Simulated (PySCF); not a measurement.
Isomers of C6H12OSi.

All values: PBE0/pcSseg-1 (PySCF) at GFN2-xTB geometries, gas phase, one conformer each.

(1) Rank by LUMO energy, highest first.
A. `[CH2:1]=[CH:2][C@@H:3]1[C@@H:4]([SiH3:5])[C@@H:6]1[O:7][CH3:8]` with C1–C2–C3–C4 -139°, C4–C6–O7–C8 84°
B. `[CH3:1][CH2:2][O:3][SiH:4]1[CH2:5][CH:6]=[CH:7][CH2:8]1` with C1–C2–O3–Si4 176°, C2–O3–Si4–C5 180°
C. `[CH2:1]=[C:2]([CH:3]=[C:4]([CH3:5])[CH3:6])[O:7][SiH3:8]` with C1–C2–C3–C4 180°, C1–C2–O7–Si8 -1°
D. `[O:1]=[CH:2][C@@H:3]1[CH2:4][CH2:5][CH2:6][SiH2:7][CH2:8]1` with O1–C2–C3–C4 -129°, C2–C3–C4–C5 171°, C3–C4–C5–C6 70°, C4–C5–C6–Si7 -57°, C5–C6–Si7–C8 44°
E. `[CH2:1]=[C:2]([CH3:3])[C@@H:4]1[SiH2:5][C@H:6]1[O:7][CH3:8]` with C1–C2–C4–Si5 50°, Si5–C6–O7–C8 152°
F. `[CH2:1]=[CH:2][SiH2:3][C@H:4]([CH:5]=[O:6])[CH2:7][CH3:8]` with C1–C2–Si3–C4 -76°, C2–Si3–C4–C5 62°, Si3–C4–C5–O6 84°, Si3–C4–C7–C8 -173°

(2) Rank by the highest Hirshfeld charge on any atom, lowest value first.
A. `[CH2:1]=[C:2]([CH:3]=[C:4]([CH3:5])[CH3:6])[O:7][SiH3:8]` with C1–C2–C3–C4 180°, C1–C2–O7–Si8 -1°
B. `[CH3:1][CH2:2][O:3][SiH:4]1[CH2:5][CH:6]=[CH:7][CH2:8]1` with C1–C2–O3–Si4 176°, C2–O3–Si4–C5 180°
C. `[O:1]=[CH:2][C@@H:3]1[CH2:4][CH2:5][CH2:6][SiH2:7][CH2:8]1` with O1–C2–C3–C4 -129°, C2–C3–C4–C5 171°, C3–C4–C5–C6 70°, C4–C5–C6–Si7 -57°, C5–C6–Si7–C8 44°
D. `[CH2:1]=[CH:2][CH2:3][O:4][SiH2:5][C:6](=[CH2:7])[CH3:8]` with C1–C2–C3–O4 130°, C2–C3–O4–Si5 -68°, C3–O4–Si5–C6 177°, O4–Si5–C6–C7 -3°
E. `[SiH3:1][CH2:2][C@H:3]1[CH2:4][CH:5]=[CH:6][CH2:7][O:8]1` with Si1–C2–C3–C4 -155°, C2–C3–C4–C5 167°, C3–C4–C5–C6 -18°, C5–C6–C7–O8 -13°, C6–C7–O8–C3 46°
F. `[CH2:1]=[CH:2][C@@H:3]1[C@@H:4]([SiH3:5])[C@@H:6]1[O:7][CH3:8]` with C1–C2–C3–C4 -139°, C4–C6–O7–C8 84°

(3) Rank by HOMO–LUMO gap, lowest first.
A. `[CH2:1]=[C:2]([CH:3]=[O:4])[SiH2:5][CH2:6][CH2:7][CH3:8]` with C1–C2–C3–O4 179°, C1–C2–Si5–C6 -1°, C2–Si5–C6–C7 -171°, Si5–C6–C7–C8 -63°
B. `[CH3:1][CH2:2][O:3][SiH:4]1[CH2:5][CH:6]=[CH:7][CH2:8]1` with C1–C2–O3–Si4 176°, C2–O3–Si4–C5 180°
C. `[O:1]=[CH:2][C@@H:3]1[CH2:4][CH2:5][CH2:6][SiH2:7][CH2:8]1` with O1–C2–C3–C4 -129°, C2–C3–C4–C5 171°, C3–C4–C5–C6 70°, C4–C5–C6–Si7 -57°, C5–C6–Si7–C8 44°
D. `[CH2:1]=[CH:2][CH2:3][O:4][SiH2:5][C:6](=[CH2:7])[CH3:8]` with C1–C2–C3–O4 130°, C2–C3–O4–Si5 -68°, C3–O4–Si5–C6 177°, O4–Si5–C6–C7 -3°
E. `[SiH3:1][CH2:2][C@H:3]1[CH:4]=[CH:5][O:6][CH2:7][CH2:8]1` with Si1–C2–C3–C4 179°, C2–C3–C4–C5 138°, C4–C5–O6–C7 10°, C5–O6–C7–C8 -42°, O6–C7–C8–C3 62°
F. `[CH2:1]=[CH:2][C@@:3]1([CH2:4][OH:5])[SiH2:6][C@H:7]1[CH3:8]` with C1–C2–C3–C4 -8°, C2–C3–C4–O5 80°, C3–C4–O5–H -57°

## Answers

(1) B (0.84 eV), A (0.38 eV), E (-0.20 eV), C (-0.42 eV), D (-0.57 eV), F (-1.03 eV).

(2) E (+0.289 e), F (+0.315 e), C (+0.346 e), D (+0.380 e), A (+0.391 e), B (+0.426 e).

(3) A (5.62 eV), F (6.06 eV), C (6.55 eV), E (7.01 eV), D (7.34 eV), B (7.78 eV).

All values together:

| SMILES | μ (D) | HOMO (eV) | LUMO (eV) | lowest IAO charge (e) | highest IAO charge (e) | lowest Hirshfeld charge (e) | highest Hirshfeld charge (e) |
| --- | --- | --- | --- | --- | --- | --- | --- |
| C=C(C=C(C)C)O[SiH3] | 0.48 | -6.11 | -0.42 | -0.593 (O) | +0.867 (Si) | -0.172 (O) | +0.391 (Si) |
| [SiH3]C[C@H]1C=COCC1 | 0.65 | -6.41 | 0.60 | -0.527 (C) | +0.589 (Si) | -0.154 (C) | +0.311 (Si) |
| C=C[C@@H]1[C@@H]([SiH3])[C@@H]1OC | 1.32 | -6.91 | 0.38 | -0.447 (C) | +0.613 (Si) | -0.143 (C) | +0.315 (Si) |
| C=CCO[SiH2]C(=C)C | 0.76 | -7.37 | -0.03 | -0.640 (O) | +0.992 (Si) | -0.213 (O) | +0.380 (Si) |
| C1CC1OC1C[SiH2]C1 | 1.06 | -6.95 | 0.49 | -0.564 (C) | +0.730 (Si) | -0.176 (C) | +0.347 (Si) |
| C=C[SiH2][C@H](C=O)CC | 3.06 | -7.14 | -1.03 | -0.430 (C) | +0.762 (Si) | -0.241 (O) | +0.351 (Si) |
| [SiH3]C[C@H]1CC=CCO1 | 2.06 | -7.29 | 0.37 | -0.544 (C) | +0.614 (Si) | -0.164 (C) | +0.289 (Si) |
| CCO[SiH]1CC=CC1 | 1.24 | -6.94 | 0.84 | -0.636 (O) | +1.134 (Si) | -0.219 (O) | +0.426 (Si) |
| C=C(C)[C@@H]1[SiH2][C@H]1OC | 0.79 | -6.33 | -0.20 | -0.420 (C) | +0.645 (Si) | -0.142 (O) | +0.307 (Si) |
| C=C(C=O)[SiH2]CCC | 3.38 | -7.56 | -1.93 | -0.538 (C) | +0.743 (Si) | -0.210 (O) | +0.324 (Si) |
| C=C[C@@]1(CO)[SiH2][C@H]1C | 1.58 | -6.29 | -0.23 | -0.552 (O) | +0.610 (Si) | -0.235 (O) | +0.298 (Si) |
| O=C[C@@H]1CCC[SiH2]C1 | 3.08 | -7.12 | -0.57 | -0.541 (C) | +0.755 (Si) | -0.230 (O) | +0.346 (Si) |

Conformers: `[CH2:1]=[C:2]([CH:3]=[C:4]([CH3:5])[CH3:6])[O:7][SiH3:8]` with C1–C2–C3–C4 180°, C1–C2–O7–Si8 -1°; `[SiH3:1][CH2:2][C@H:3]1[CH:4]=[CH:5][O:6][CH2:7][CH2:8]1` with Si1–C2–C3–C4 179°, C2–C3–C4–C5 138°, C4–C5–O6–C7 10°, C5–O6–C7–C8 -42°, O6–C7–C8–C3 62°; `[CH2:1]=[CH:2][C@@H:3]1[C@@H:4]([SiH3:5])[C@@H:6]1[O:7][CH3:8]` with C1–C2–C3–C4 -139°, C4–C6–O7–C8 84°; `[CH2:1]=[CH:2][CH2:3][O:4][SiH2:5][C:6](=[CH2:7])[CH3:8]` with C1–C2–C3–O4 130°, C2–C3–O4–Si5 -68°, C3–O4–Si5–C6 177°, O4–Si5–C6–C7 -3°; `[CH2:1]1[CH2:2][CH:3]1[O:4][CH:5]1[CH2:6][SiH2:7][CH2:8]1` with C2–C3–O4–C5 -92°, C3–O4–C5–C6 -168°, C1–C2–C3–O4 -106°, O4–C5–C6–Si7 -137°, C5–C6–Si7–C8 12°, C6–Si7–C8–C5 -11°; `[CH2:1]=[CH:2][SiH2:3][C@H:4]([CH:5]=[O:6])[CH2:7][CH3:8]` with C1–C2–Si3–C4 -76°, C2–Si3–C4–C5 62°, Si3–C4–C5–O6 84°, Si3–C4–C7–C8 -173°; `[SiH3:1][CH2:2][C@H:3]1[CH2:4][CH:5]=[CH:6][CH2:7][O:8]1` with Si1–C2–C3–C4 -155°, C2–C3–C4–C5 167°, C3–C4–C5–C6 -18°, C5–C6–C7–O8 -13°, C6–C7–O8–C3 46°; `[CH3:1][CH2:2][O:3][SiH:4]1[CH2:5][CH:6]=[CH:7][CH2:8]1` with C1–C2–O3–Si4 176°, C2–O3–Si4–C5 180°; `[CH2:1]=[C:2]([CH3:3])[C@@H:4]1[SiH2:5][C@H:6]1[O:7][CH3:8]` with C1–C2–C4–Si5 50°, Si5–C6–O7–C8 152°; `[CH2:1]=[C:2]([CH:3]=[O:4])[SiH2:5][CH2:6][CH2:7][CH3:8]` with C1–C2–C3–O4 179°, C1–C2–Si5–C6 -1°, C2–Si5–C6–C7 -171°, Si5–C6–C7–C8 -63°; `[CH2:1]=[CH:2][C@@:3]1([CH2:4][OH:5])[SiH2:6][C@H:7]1[CH3:8]` with C1–C2–C3–C4 -8°, C2–C3–C4–O5 80°, C3–C4–O5–H -57°; `[O:1]=[CH:2][C@@H:3]1[CH2:4][CH2:5][CH2:6][SiH2:7][CH2:8]1` with O1–C2–C3–C4 -129°, C2–C3–C4–C5 171°, C3–C4–C5–C6 70°, C4–C5–C6–Si7 -57°, C5–C6–Si7–C8 44°.

Run times: 12 timed runs behind this (PBE0/pcSseg-1 NMR shielding; inputs of 20 atoms) took 28 s to 2.2 min of wall time each (median 44 s), on one thread of various Arm Neoverse and Intel Xeon processors. The hosts were shared with other jobs, which can slow a run.
